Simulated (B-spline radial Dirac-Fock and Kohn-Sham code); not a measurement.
Electron momentum distribution of Ac¹²⁺: Compton profiles

System: Ac¹²⁺, configuration [Xe] 4f14 5d9.

Model: the impulse approximation on relativistic Hartree-Fock (Dirac-Fock) wave functions, averaged over the configuration. Program: a radial B-spline solver. pz is in atomic units of momentum; subshell profiles are per electron, for a selection of subshells; open shells are spread over both j values by their weights.

```
 pz   J total  J 1s1/2   J 4s1/2   J 5p1/2   J 5d5/2
1.4     5.302  0.00782     0.104     0.149     0.147
1.6     5.142  0.00782    0.0993     0.141     0.143
1.8     4.957  0.00781    0.0941     0.130     0.137
  2     4.751  0.00781    0.0886     0.118     0.129
2.5     4.186  0.00781    0.0742    0.0854     0.103
  3     3.636  0.00780    0.0601    0.0552    0.0722
  4     2.837  0.00779    0.0363    0.0201    0.0265
  5     2.387  0.00776    0.0215    0.0121   0.00931
  7     1.749  0.00771    0.0128    0.0102   0.00625
 10     1.034  0.00759    0.0113   0.00260   0.00297
 15    0.5094  0.00732   0.00297   0.00111  0.000462
 20    0.2907  0.00696   0.00125  0.000587  0.000406
 30    0.1161  0.00607  0.000755  7.51e-05  0.000154
 40   0.05540  0.00509  0.000173  6.41e-05  3.77e-05
 60   0.01809  0.00329  3.84e-05  2.80e-05  2.65e-06
100  0.004176  0.00123  2.12e-05  3.40e-06    < 1e-6
```

Q: What is the peak value J(0), and which subshell contributes most to it?

A: J(0) = 5.761. The 5d5/2 subshell gives the largest part, 14 %.

Mean momentum ⟨p⟩ by subshell (a.u.): 1s1/2 105, 2s1/2 37.2, 2p1/2 48.4, 2p3/2 39.7, 3s1/2 18.5, 3p1/2 22.1, 3p3/2 19.5, 3d3/2 23.4, 3d5/2 22.6, 4s1/2 9.85, 4p1/2 11.1, 4p3/2 10.0, 4d3/2 11.2, 4d5/2 10.9, 4f5/2 11.8, 4f7/2 11.6, 5s1/2 4.81, 5p1/2 5.20, 5p3/2 4.75, 5d3/2 4.90, 5d5/2 4.76.

Values without a named source are computed, but for edge energies of neutral atoms, which are taken from tables.
